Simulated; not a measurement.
The numbers below are computed, except where a source is named.
The polonium ion Po2+, configuration [Hg] 6p2 (the NIST ground configuration). Code: a radial shooting solver on a logarithmic mesh with Libxc functionals. Model: Dirac Kohn-Sham, PBEsol, spin-unpolarised, spherical densities, point nucleus; open shells fill j = l - 1/2 first.

Unscreened Slater integrals over Kohn-Sham orbitals (cm^-1). Large and small components are both included. Empty in this configuration: 6p3/2.

integral          value
F0(6p1/2,6p1/2)   85687
F0(6p1/2,6s1/2)   91738
G1(6p1/2,6s1/2)   61756
F0(6p1/2,5d5/2)  103820
G3(6p1/2,5d5/2)   13821
F0(6p1/2,5d3/2)  104320
G1(6p1/2,5d3/2)   15107
F0(6p1/2,6p3/2)   80963
G2(6p1/2,6p3/2)   42828
F0(6s1/2,6s1/2)   99754
F0(6s1/2,5d5/2)  117480
G2(6s1/2,5d5/2)   24677
F0(6s1/2,5d3/2)  118230
G2(6s1/2,5d3/2)   22462
F0(6s1/2,6p3/2)   85714
G1(6s1/2,6p3/2)   51025
F0(5d5/2,5d5/2)  166540
F2(5d5/2,5d5/2)   87418
F4(5d5/2,5d5/2)   58633
F0(5d5/2,5d3/2)  169270
F2(5d5/2,5d3/2)   88783
G2(5d5/2,5d3/2)   88613
G4(5d5/2,5d3/2)   59474
F0(5d5/2,6p3/2)   94731
F2(5d5/2,6p3/2)   29897
G1(5d5/2,6p3/2)   10579
G3(5d5/2,6p3/2)  9345.8
F0(5d3/2,5d3/2)  172160
F2(5d3/2,5d3/2)   90404
F0(5d3/2,6p3/2)   95122
F2(5d3/2,6p3/2)   28931
G1(5d3/2,6p3/2)  9372.3
G3(5d3/2,6p3/2)  8530.0
F0(6p3/2,6p3/2)   77145
F2(6p3/2,6p3/2)   42230

The calculation behind this needed 0.32 s of wall time on one thread (processor not recorded).
